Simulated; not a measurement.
All-electron atom: Ra8+ in [Hg]. Calculated with a radial shooting solver on a logarithmic mesh with Libxc functionals: scalar-relativistic Kohn-Sham, LB94 model potential, spin-polarised, spherical densities, finite nucleus; Fermi nuclear charge, rms radius 5.7211 fm.

Radial electron density D(r) = 4 pi r^2 rho(r):

```
   r/bohr * D(r) (the largest magnitude, 170, reaches the edge; | marks zero)
0.0006575 |  *
0.0007593 |   *
0.0008769 |    *
 0.001005 |     *
  0.00116 |      *
  0.00134 |       *
 0.001547 |         *
 0.001787 |           *
 0.002064 |             *
 0.002384 |                *
 0.002753 |                   *
 0.003154 |                      *
 0.003642 |                         *
 0.004207 |                            *
 0.004858 |                               *
  0.00561 |                                  *
 0.006479 |                                     *
 0.007483 |                                       *
 0.008642 |                                        *
 0.009901 |                                        *
  0.01143 |                                       *
  0.01321 |                                     *
  0.01525 |                                    *
  0.01761 |                                   *
  0.02034 |                                   *
  0.02349 |                                     *
  0.02713 |                                         *
  0.03108 |                                              *
   0.0359 |                                                   *
  0.04146 |                                                      *
  0.04788 |                                                      *
  0.05529 |                                                   *
  0.06386 |                                               *
  0.07375 |                                           *
  0.08517 |                                           *
  0.09758 |                                              *
   0.1127 |                                                  *
   0.1301 |                                                   *
   0.1503 |                                               *
   0.1736 |                                       *
   0.2005 |                                *
   0.2315 |                              *
   0.2674 |                                 *
   0.3063 |                                    *
   0.3538 |                                  *
   0.4086 |                           *
   0.4718 |                   *
   0.5449 |             *
   0.6293 |           *
   0.7268 |          *
   0.8394 |        *
   0.9616 |       *
    1.111 |    *
    1.283 |  *
    1.481 | *
    1.711 |*
    1.976 *
    2.282 *
    2.635 *
    3.019 *
    3.486 *
    4.026 *
```

D(r) has 4 maxima, at r = 0.00936, 0.0449, 0.125, 0.314 bohr, and minima at 0.0185, 0.0799, 0.224 bohr, inside which lie 1.85, 10.93, 30.16 electrons.

Timing: the calculation behind this took 3.2 s of wall time on one thread (processor not recorded).
